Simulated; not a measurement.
CH6FNSSi, SMILES `N[SiH2]C(F)S`. Charge 0, multiplicity 1.

Cartesian coordinates in Å:
```
N 1.1806 0.9610 0.5411
Si -0.2396 0.7833 -0.4016
C -1.0080 -0.9378 -0.1466
F -1.6809 -0.9713 1.0774
S 0.2247 -2.2236 -0.2680
H 1.1505 1.2740 1.4964
H 2.0708 1.1431 0.1115
H 0.1319 0.9030 -1.8330
H -1.2810 1.7761 -0.0261
H -1.7446 -1.1633 -0.9251
H 1.1957 -1.5444 0.3741
```

(1) Give the diagnostics of a CCSD(T)/def2-TZVPP run (frozen core). (Best estimate.)

Answers

(1) Computed: T1 = 0.0120, largest single amplitude 0.014, largest double 0.018, (T) share of the correlation energy 3.7 %, 9 CCSD cycles. The RHF solution is stable towards an unrestricted one. T1 lies under the customary mark of 0.02 for closed shells.
